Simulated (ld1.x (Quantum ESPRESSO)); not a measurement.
# PBEsol ultrasoft dataset for plutonium, scalar-relativistic all-electron reference.

- Element: plutonium (Pu)
- Generator: ld1.x (Quantum ESPRESSO) 7.5
- Type: ultrasoft
- Functional: PBEsol
- Relativity: scalar-relativistic
- Frozen core: [Xe] 4f14 5d10
- Valence charge: 16
- Reference configuration: 5f6 6s2 6p6 6d0 7s0.5 7p0 (charge +1.5)
- Partial waves: 6s (bound): rcut 1.95, rcutus 2.30 bohr; 7s (bound): rcut 1.95, rcutus 2.30 bohr; 6p (bound): rcut 2.70, rcutus 2.95 bohr; 7p (bound, empty): rcut 2.70, rcutus 2.95 bohr; 6d (bound, empty): rcut 2.75, rcutus 3.80 bohr; 6d channel at -0.3 Ry: rcut 2.75, rcutus 3.80 bohr; 5f (bound): rcut 1.15, rcutus 1.50 bohr; 5f channel at 2.95 Ry: rcut 1.15, rcutus 1.50 bohr
- Local potential: all-electron potential smoothed inside 2.75 bohr (lloc = -1)
- Core correction: Bessel-smoothed model core, default radius (core density twice the valence density)
- Augmentation charge: PSQ, radius 0.95 bohr

Poles of the logarithmic derivatives, all-electron (AE) and pseudo (PS). s: poles at -4.3, -0.2, 3.5 (AE) and -4.3, -0.2, 3.5 (PS) Ry. p: poles at -2.3, 0.7, 4.8 (AE) and -2.3, -1.4, 0.6, 4.4 (PS) Ry. d: poles at -0.5, 2.3 (AE) and -0.5 (PS) Ry. f: poles at -0.8, 1.3, 4.6 (AE) and -0.8, 1.3, 4.6 (PS) Ry. Test radius 4.11 bohr.

- Largest excitation error: -436 meV (all-electron minus pseudo) for 5f6 6s1 6p6 6d0 7s2 7p0, out of 7 test configurations
- Lowest eigenvalue of the overlap operator: -0.78 (p channel); it is negative, so in a basis up to 400 Ry S is not positive definite and the file is unfit for use
- Density cutoff estimated by the generator: 653 Ry

The ghost test of this file was not conclusive. Its overlap operator is not positive definite in a basis up to 400 Ry (lowest eigenvalue p -0.78), so the file is unfit for use: the generalised eigenproblem breaks down once the basis is large enough, and its test numbers describe a broken file.

Cost: the run behind this took 2.7 s of wall time on one thread (processor not recorded).
